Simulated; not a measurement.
Consider the cleavage of the Ge–Si bond: `N=C(F)[SiH2][GeH3]` + `NCS` → `SC[NH][GeH3]` + `N=C(F)[SiH3]`.

Program: an electronic-structure code. Geometries: PBE0-D4/def2-TZVP. ΔE: electronic, gas phase. CCSD(T)/CBS is the MP2 limit (def2-TZVPP, def2-QZVPP) plus CCSD(T) − MP2 in def2-TZVPP, frozen cores. Functionals use def2-TZVPP. B3LYP here is the variant with VWN-RPA as its local correlation; programs differ in this. For Ge outer-core shells are correlated without core-valence functions, which leaves a few kJ/mol of doubt a bond. Scalar relativity is left out up to krypton. Each species was taken in one conformer, which may not be the lowest.

CCSD(T)/CBS gives +7.7 kJ/mol.

Task: Another level gave +10.8 kJ/mol. Which?
A. B3LYP/def2-TZVPP
B. SCS-MP2/def2-TZVPP
C. CCSD(T)/def2-TZVPP
D. PBE0/def2-TZVPP

Result: A. B3LYP 10.8, PBE0 19.8, SCS-MP2/def2-TZVPP -2.7, CCSD(T)/def2-TZVPP 4.9 kJ/mol.

Largest T1 diagnostic among the species: 0.014.

The D4 term adds −3.1 kJ/mol with B3LYP and −1.5 kJ/mol with PBE0; it sums over pairs of atoms, weighted by their polarisabilities, and B3LYP, whose exchange is more repulsive, gets the larger term.

CCSD(T)/CBS has its own doubt, a few kJ/mol and more with outer-core shells, so smaller differences from it don't rank the levels.

Wall times of runs on species here (8 to 11 atoms): PBE0-D4/def2-TZVPP single point (4 runs), 1.8 to 2.9 s each; CCSD(T)/def2-TZVPP single point (4 runs), 24 s to 2.7 min each. They ran on 2 to 4 threads of Arm Neoverse V2 or Intel Xeon Platinum 8488C. The hosts were shared, so the times are rough. The program was a development build.
